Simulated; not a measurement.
Species: Bh2+. Configuration: [Rn] 5f14 6d3 7s2 (not the ground configuration). Method: scalar-relativistic Kohn-Sham, PBE, spin-polarised, spherical densities, finite nucleus; open shells are filled with parallel spins first (spin-orbit coupling, left out, can overturn this in heavy ions); Fermi nuclear charge, rms radius 5.97 fm (estimated from 0.836 A^(1/3) + 0.57 fm); computed with a radial shooting solver on a logarithmic mesh with Libxc functionals.

Unscreened Slater integrals over Kohn-Sham orbitals (cm^-1). They are taken over the spin-up orbitals. Empty in this configuration: 7p.

\begin{tabular}{lr}
integral & value \\ \hline
F0(6d,6d) & 102990 \\
F2(6d,6d) & 55091 \\
F4(6d,6d) & 36858 \\
F0(6d,7s) & 86953 \\
G2(6d,7s) & 32087 \\
F0(6d,5f) & 128520 \\
F2(6d,5f) & 38221 \\
F4(6d,5f) & 19118 \\
G1(6d,5f) & 14958 \\
G3(6d,5f) & 12710 \\
G5(6d,5f) & 10032 \\
F0(6d,6p) & 118930 \\
F2(6d,6p) & 57667 \\
G1(6d,6p) & 63853 \\
G3(6d,6p) & 40181 \\
F0(6d,7p) & 69518 \\
F2(6d,7p) & 26974 \\
G1(6d,7p) & 14459 \\
G3(6d,7p) & 11421 \\
F0(7s,7s) & 78440 \\
F0(7s,5f) & 99368 \\
G3(7s,5f) & 4977.9 \\
F0(7s,6p) & 94332 \\
G1(7s,6p) & 11439 \\
F0(7s,7p) & 65648 \\
G1(7s,7p) & 35068 \\
F0(5f,5f) & 239250 \\
F2(5f,5f) & 120830 \\
F4(5f,5f) & 79966 \\
F6(5f,5f) & 59170 \\
F0(5f,6p) & 174060 \\
F2(5f,6p) & 71687 \\
G2(5f,6p) & 38320 \\
G4(5f,6p) & 29688 \\
F0(5f,7p) & 75877 \\
F2(5f,7p) & 11940 \\
G2(5f,7p) & 2989.2 \\
G4(5f,7p) & 2697.9 \\
F0(6p,6p) & 149350 \\
F2(6p,6p) & 81954 \\
F0(6p,7p) & 73095 \\
F2(6p,7p) & 18984 \\
G0(6p,7p) & 3280.0 \\
G2(6p,7p) & 4625.5 \\
F0(7p,7p) & 58550 \\
F2(7p,7p) & 32355 \\
\end{tabular}

Derived for the open shells (J is the average intra-shell exchange parameter used in DFT+U). 6d: Racah B = F2/49 - 5 F4/441 = 706.4 cm^-1, C = 35 F4/441 = 2925 cm^-1, C/B = 4.14, F4/F2 = 0.669, J = (F2 + F4)/14 = 6568 cm^-1.

Run time: the calculation behind this took 0.49 s (wall time) on one thread (processor not recorded).
